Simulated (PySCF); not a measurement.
From a computed spectrum to the compound

A species of 7 atoms with charge 0 has these harmonic modes (BP86, small Gaussian bases with core potentials, PySCF 2.14.0):

```
cm⁻¹  km/mol  symmetry
  38    29.6        a1
  44     7.6         e
  44     7.6         e
 112     2.2         e
 112     2.2         e
 125     0.0        a2
 131    10.7        a1
 193     0.3         e
 193     0.3         e
 334    13.4        a1
 350   129.4         e
 350   129.4         e
2152   145.0         e
2152   145.0         e
2156     9.0        a1
```

(1) Which species is it, and in which structure?

Results:

(1) La(CN)3 (singlet):
```xyz
7

La    0.0000    0.0000   -0.2566
C     2.4048    0.0000    0.3633
N     3.5738    0.0000    0.5372
C    -1.2024    2.0826    0.3633
N    -1.7869    3.0950    0.5372
C    -1.2024   -2.0826    0.3633
N    -1.7869   -3.0950    0.5372
```
Ideal gas at 298.15 K and 1 bar: S = 442.8 J/(mol K), Cp = 125.9 J/(mol K), H − H(0 K) = 29.8 kJ/mol (rigid rotor, harmonic modes, spin degeneracy alone; the modes under 60 cm⁻¹ make these uncertain). 
 This is one of several that fit.

Timing: the PySCF run behind this (7 atoms in its input) needed 84 s (wall time) on 2 threads of Arm Neoverse N1. The host was shared with other jobs.
